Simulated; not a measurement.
Reactions of `[NH2][SnH2][F]`.

Calculated with an electronic-structure code (gas phase, PBE0-D4/def2-TZVP geometries, no zero-point term in ΔE). CCSD(T)/CBS adds triple-zeta CCSD(T) − MP2 to the extrapolated MP2 energy (def2 sets, frozen cores). This one scheme is used for every species, atoms too. No spin–orbit coupling; open shells (•) take unrestricted orbitals. def2 core potentials past Kr. For Br, Sn outer-core shells are correlated without core-valence functions, so the limit isn't a true one: a few kJ/mol of doubt a bond, and 10 to 20 or more in all where bonds break to atoms. Scalar relativity is left out up to krypton. Each species was taken in one conformer, which may not be the lowest.

Question: Order these by ΔE at CCSD(T)/CBS, lowest first. (Best estimate.)
A. `[NH2][SnH2][F]` + `[OH][Sn]([OH])([F])[F]` → `[NH2][SnH2][OH]` + `[OH][Sn]([F])([F])[F]`
B. `[NH2][SnH2][F]` + `Br[Si]Br` → `[NH2][SnH2][Br]` + `F[Si]Br`
C. `[NH2][SnH2][F]` + `[CH3]`• → `[NH2][SnH][F]`• + CH₄
D. `[NH2][SnH2][F]` + `CNB(F)F` → `C[NH][SnH2][F]` + `NB(F)F`
E. `[NH2][SnH2][F]` + H₂ → `[F][SnH3]` + NH₃
F. `[NH2][SnH2][F]` + HCl → `[NH2][SnH2][Cl]` + H–F
G. `[NH2][SnH2][F]` + H• → `[NH2][SnH][F]`• + H₂
H. `[NH2][SnH2][F]` + `C[SiH3]` → `C[SiH2][SnH2][F]` + NH₃

Answer: C (-138.7 kJ/mol), G (-127.1 kJ/mol), B (-82.1 kJ/mol), F (-36.2 kJ/mol), H (-21.1 kJ/mol), E (-7.7 kJ/mol), D (+8.4 kJ/mol), A (+31.7 kJ/mol).

Largest T1 diagnostic: 0.018, for `[NH2][SnH][F]`•.

Wall times of runs on species here (2 to 11 atoms): PBE0-D4/def2-TZVP relaxation (21 runs), 0.15 to 62 s each; PBE0-D4/def2-TZVP vibrational analysis (18 runs), 0.15 s to 2.9 min each. They ran on 2 to 4 threads of various AMD EPYC, Arm Neoverse and Intel Xeon processors (where recorded). Some hosts were shared, and the program was a development build.
